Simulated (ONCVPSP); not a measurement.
# revPBE ONCV dataset for Si (Z = 14), scalar-relativistic all-electron reference.

Input for ONCVPSP 4.0.1:

```
# ATOM AND REFERENCE CONFIGURATION
# atsym  z   nc   nv     iexc    psfile
  Si 14.00    3    2  -102130      upf
#
#   n    l    f
    1    0    2.00
    2    0    2.00
    2    1    6.00
    3    0    2.00
    3    1    2.00
#
# PSEUDOPOTENTIAL AND OPTIMIZATION
# lmax
    2
#
#   l,   rc,      ep,       ncon, nbas, qcut
    0    1.95    0.00    3    6    3.10
    1    1.50    0.00    3    7    5.70
    2    1.95    0.37    3    6    5.70
#
# LOCAL POTENTIAL
# lloc, lpopt,  rc(5),   dvloc0
    4    2    1.40    0.00
#
# VANDERBILT-KLEINMAN-BYLANDER PROJECTORs
# l, nproj, debl
    0    2    0.60
    1    2    2.90
    2    2    2.00
#
# MODEL CORE CHARGE
# icmod, fcfact, rcfact
    3    3.00    1.20
#
# LOG DERIVATIVE ANALYSIS
# epsh1, epsh2, depsh
   -2.00    5.00    0.02
#
# OUTPUT GRID
# rlmax, drl
    6.00    0.01
#
# TEST CONFIGURATIONS
# ncnf
    4
# nvcnf
#   n    l    f
    2
    3    0    2.00
    3    1    1.00
#
    2
    3    0    2.00
    3    1    0.00
#
    2
    3    0    1.00
    3    1    0.00
#
    2
    3    0    2.00
    3    1    1.50
#
```

Command:

```bash
oncvpsp.x < Si.dat > Si.out
```

Output (shortened: citation, most of the input echo, consistency checks and plot data are left out):

```
ONCVPSP  (Optimized Norm-Conservinng Vanderbilt PSeudopotential)
scalar-relativistic version 4.0.1

#   n    l    f        energy (Ha)
    1    0    2.00    -6.5646585E+01
    2    0    2.00    -5.1307068E+00
    2    1    6.00    -3.5105173E+00
    3    0    2.00    -3.9623906E-01
    3    1    2.00    -1.4922365E-01

Reference configufation results
  iterations    22
  all-electron total energy (Ha)   -2.89928089D+02

Begin loop to  construct optimized pseudo wave functions
and semi-local pseudopoentials for all angular momenta

   Wellstate for l =  0  n =  4
     eigenvalue =   0.2038
     asymptotic potential =   0.7038
     half-point radius =  6.3396

Calculating optimized projector #   1

 for l=   0

    Fraction of norm inside rc  0.451402
    Optimizing pswf for qcut=   3.10 a_B^-1,  ecut=   4.82 Ha
    Residual kinetic energy error=  3.01D-03 Ha

    Energy error per electron        Cutoff
         Ha          eV             Ha
         0.01000     0.27211        3.43
         0.00100     0.02721       10.45
         0.00010     0.00272       24.40
         0.00001     0.00027       52.21

Calculating optimized projector #   2

 for l=   0

    Fraction of norm inside rc  0.126890
    Optimizing pswf for qcut=   3.10 a_B^-1,  ecut=   4.82 Ha
    Residual kinetic energy error=  2.18D-03 Ha

    Energy error per electron        Cutoff
         Ha          eV             Ha
         0.01000     0.27211        3.13
         0.00100     0.02721        5.67
         0.00010     0.00272       18.38
         0.00001     0.00027       38.56

   Wellstate for l =  1  n =  5
     eigenvalue =   2.7508
     asymptotic potential =   3.2508
     half-point radius =  3.4414

Calculating optimized projector #   1

 for l=   1

    Fraction of norm inside rc  0.110119
    Optimizing pswf for qcut=   5.71 a_B^-1,  ecut=  16.30 Ha
    Residual kinetic energy error=  7.94D-05 Ha

    Energy error per electron        Cutoff
         Ha          eV             Ha
         0.01000     0.27211        2.03
         0.00100     0.02721        3.09
         0.00010     0.00272       14.88
         0.00001     0.00027       75.26

Calculating optimized projector #   2

 for l=   1

    Fraction of norm inside rc  0.119399
    Optimizing pswf for qcut=   5.71 a_B^-1,  ecut=  16.30 Ha
    Residual kinetic energy error=  1.02D-02 Ha

    Energy error per electron        Cutoff
         Ha          eV             Ha
         0.01000     0.27211       16.38
         0.00100     0.02721       92.04
         0.00010     0.00272      158.02

   Wellstate for l =  2  n =  3
     eigenvalue =   0.3700
     asymptotic potential =   0.8700
     half-point radius =  3.3855

   Wellstate for l =  2  n =  5
     eigenvalue =   2.3700
     asymptotic potential =   2.8700
     half-point radius =  3.9778

Calculating optimized projector #   1

 for l=   2

    Fraction of norm inside rc  0.320486
    Optimizing pswf for qcut=   5.69 a_B^-1,  ecut=  16.21 Ha
    Residual kinetic energy error=  2.86D-05 Ha

    Energy error per electron        Cutoff
         Ha          eV             Ha
         0.01000     0.27211        7.91
         0.00100     0.02721       11.60
         0.00010     0.00272       14.51
         0.00001     0.00027       29.77

Calculating optimized projector #   2

 for l=   2

    Fraction of norm inside rc  0.173794
    Optimizing pswf for qcut=   5.69 a_B^-1,  ecut=  16.21 Ha
    Residual kinetic energy error=  1.48D-03 Ha

    Energy error per electron        Cutoff
         Ha          eV             Ha
         0.01000     0.27211       13.00
         0.00100     0.02721       17.07
         0.00010     0.00272       41.68
         0.00001     0.00027       57.37

Construct Vanderbilt / Kleinmman-Bylander projectors

B matrix Hermiticity error, ll=   0
   1   2    1.8331E-05

  Orthonormal projector coefficients  3.8125E+00  1.1962E+00

B matrix Hermiticity error, ll=   1
   1   2   -9.3340E-05

  Orthonormal projector coefficients  1.0009E+01  7.2445E-01

B matrix Hermiticity error, ll=   2
   1   2   -5.3553E-05

  Orthonormal projector coefficients -2.4258E+00 -5.3651E-01

Model core correction analysis
  based on d2Exc/dn_idn_j

d2excae - all-electron derivatives

   -3.757973D-02   -2.867401D-02
   -2.867467D-02   -2.765449D-02

d2excps - pseudofunction derivatives with no core correction

   -3.877961D-02   -2.895380D-02
   -2.895572D-02   -2.774615D-02

rms 2nd derivative error    6.335199E-04

rmatch, rhocmatch    1.2054    0.6326

Teter function model core charge with specified parameters

d2excps - pseudofunction derivatives with core correction

   -3.656714D-02   -2.832792D-02
   -2.833005D-02   -2.751311D-02

rms 2nd derivative error    5.665385E-04

Pseudoatom total energy   -3.754177

Diagnostic tests using Vanderbilt-Kleinman-Bylander pseudopotentials
  1 or more projectors used as specified by nproj input data

   l    rcore       rmatch      e in        delta e   norm test  slope test

   0   1.9568557   2.0162701  -0.3962391   0.0000401   1.0000393   1.0004704
   0   1.9568557   2.0162701   0.2037609   0.0000748   1.0000961   1.0000961

   1   1.5039994   1.5496640  -0.1492236  -0.0000254   0.9998768   1.0001533
   1   1.5039994   1.5496640   2.7507764   0.0006704   1.0002911   1.0002911

   2   1.9568557   2.0162701   0.3700000  -0.0000396   1.0000086   1.0000086
   2   1.9568557   2.0162701   2.3700000  -0.0000236   1.0001597   1.0001597

 Testing for bound ghosts
   n   l    E NL Schr. Eq   E Basis Diag.   E Cutoff

   1   0       -0.396199       -0.393833     32.72

   2   1       -0.149249       -0.089668     97.03

 Testing for highly-localized positive-energy ghosts
       l    <radius>/rc     E Basis Diag.   E Cutoff

Test configuration 0

   n   l     f        eae           eps        diff
   1   0  2.0000  -65.64658546
   2   0  2.0000   -5.13070678
   2   1  6.0000   -3.51051729
   3   0  2.0000   -0.39623906   -0.39619898    4.01D-05
   3   1  2.0000   -0.14922365   -0.14924904   -2.54D-05

    Total energies and differences
      AE_ref= -2.89928089D+02  AE_tst= -2.89928089D+02  dif=  0.00D+00
      PS_ref= -3.75417714D+00  PS_tst= -3.75417714D+00  dif= -3.15D-14
      PSP excitation error=  3.15D-14

Test configuration 1

   n   l     f        eae           eps        diff
   1   0  2.0000  -66.00240665
   2   0  2.0000   -5.47988550
   2   1  6.0000   -3.86024793
   3   0  2.0000   -0.69847731   -0.69857311   -9.58D-05
   3   1  1.0000   -0.42765731   -0.42779850   -1.41D-04

    Total energies and differences
      AE_ref= -2.89928089D+02  AE_tst= -2.89644325D+02  dif=  2.84D-01
      PS_ref= -3.75417714D+00  PS_tst= -3.47032209D+00  dif=  2.84D-01
      PSP excitation error= -9.09D-05

Test configuration 2

   n   l     f        eae           eps        diff
   1   0  2.0000  -66.45099010
   2   0  2.0000   -5.91330738
   2   1  6.0000   -4.29479165
   3   0  2.0000   -1.04681656   -1.04728155   -4.65D-04

    Total energies and differences
      AE_ref= -2.89928089D+02  AE_tst= -2.89057557D+02  dif=  8.71D-01
      PS_ref= -3.75417714D+00  PS_tst= -2.88332313D+00  dif=  8.71D-01
      PSP excitation error= -3.22D-04

Test configuration 3

   n   l     f        eae           eps        diff
   1   0  2.0000  -67.03025832
   2   0  2.0000   -6.46733994
   2   1  6.0000   -4.84990946
   3   0  1.0000   -1.44543955   -1.44572821   -2.89D-04

    Total energies and differences
      AE_ref= -2.89928089D+02  AE_tst= -2.87812570D+02  dif=  2.12D+00
      PS_ref= -3.75417714D+00  PS_tst= -1.63725280D+00  dif=  2.12D+00
      PSP excitation error= -1.41D-03

Test configuration 4

   n   l     f        eae           eps        diff
   1   0  2.0000  -65.81188209
   2   0  2.0000   -5.29361675
   2   1  6.0000   -3.67363928
   3   0  2.0000   -0.54024304   -0.54023991    3.13D-06
   3   1  1.5000   -0.28145821   -0.28153296   -7.48D-05

    Total energies and differences
      AE_ref= -2.89928089D+02  AE_tst= -2.89821074D+02  dif=  1.07D-01
      PS_ref= -3.75417714D+00  PS_tst= -3.64713272D+00  dif=  1.07D-01
      PSP excitation error= -2.93D-05
```

The run took about 3.8 s on one core of a shared server CPU.
